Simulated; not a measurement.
Calculated with an electronic-structure code (gas phase, PBE0-D4/def2-TZVP geometries, no zero-point term in ΔE). CCSD(T)/CBS adds triple-zeta CCSD(T) − MP2 to the extrapolated MP2 energy (def2 sets, frozen cores). Functionals use def2-TZVPP. B3LYP here is the variant with VWN-RPA as its local correlation; programs differ in this. One conformer a species, not always the lowest.

Reaction (formal exchange of groups at a C–Si bond): `C=C[SiH]([SiH3])Cl` + `F[SiH](Cl)Cl` → `C=C[Si](F)(Cl)Cl` + `[SiH3][SiH2]Cl`

| level | ΔE (kJ/mol) |
| --- | --- |
| revPBE-D4 | -6.9 |
| B3LYP-D4 | -7.1 |
| BLYP | -5.1 |
| r2SCAN | -7.5 |
| PBE0 | -6.7 |
| HF/def2-QZVPP | -7.4 |
| MP2/def2-QZVPP | -3.8 |
| SCS-MP2/def2-QZVPP | -4.3 |

**Question.** What does CCSD(T)/CBS give? (Best estimate.)

**Answer.** The calculation gave: -5.6 kJ/mol. The listed levels differ from it by -1.3, -1.5, 0.5, -1.9, -1.1, -1.8, 1.8, 1.3 kJ/mol.

Largest T1 diagnostic among the species: 0.012.

Leaving LDA and LC-ωPBE aside and taking each functional with its dispersion term where it has one, the values, not all of them listed here, spread over 3.5 kJ/mol, from B97M-V to B2PLYP. At CCSD(T), def2-SVP lies −4.2 kJ/mol from the extrapolated value and def2-TZVPP −0.6 kJ/mol.

CCSD(T)/CBS has its own doubt, a few kJ/mol and more with outer-core shells, so smaller differences from it don't rank the levels.

Wall times of runs on species here (5 to 12 atoms): revPBE-D4/def2-TZVPP single point (4 runs), 1.2 to 1.8 s each; PBE0-D4/def2-TZVP vibrational analysis (4 runs), 53 s to 2.4 min each. They ran on 2 to 4 threads of Intel Xeon 6975P-C or Intel Xeon Platinum 8581C (where recorded). Some hosts were shared, so the times are rough. The program was a development build.
